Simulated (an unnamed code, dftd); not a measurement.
Reaction: BPH4 (SMILES BP) → BPH3 (SMILES B[PH], doublet) + H (doublet) (the H-P bond breaks)
Each species at its own B3LYP-D3(BJ)/def2-TZVP minimum (unnamed code).

Wanted: bond dissociation energy (enthalpy at 298 K, B3LYP-D3(BJ) rigid-rotor harmonic-oscillator terms), in kcal/mol. Open shells are spin-unrestricted; no spin-orbit coupling. CBS(X,Y): correlation extrapolated as X^-3, Hartree-Fock from the larger set. A bracket is a step between two methods taken in the basis named. Functionals run without relativity, which enters their misses. Double hybrids freeze cores in their MP2 part. '+ core + X2C': CCSD(T) terms for core correlation (cc-pwCVTZ, 1s frozen past Ne) and scalar relativity (cc-pVTZ-DK). Where a partner has so few electrons that a lower coupled-cluster level is exact, that level stands in.

Compared with CCSD(T)/CBS(cc-pV(T+d)Z,cc-pV(Q+d)Z) + [CCSDT(Q) - CCSD(T)]/cc-pV(T+d)Z + core + X2C (unnamed code).

### Question
Rank these levels by how close they come to it, closest first: wB97X-V/def2-TZVPD (unnamed code); B2GP-PLYP-D3(BJ)/def2-TZVPD (unnamed code + dftd3); PBE0/def2-TZVPD (unnamed code).

### Answer
wB97X-V/def2-TZVPD (84.3 kcal/mol, difference -0.8), B2GP-PLYP-D3(BJ)/def2-TZVPD (82.6 kcal/mol, difference -2.5), PBE0/def2-TZVPD (81.5 kcal/mol, difference -3.6)
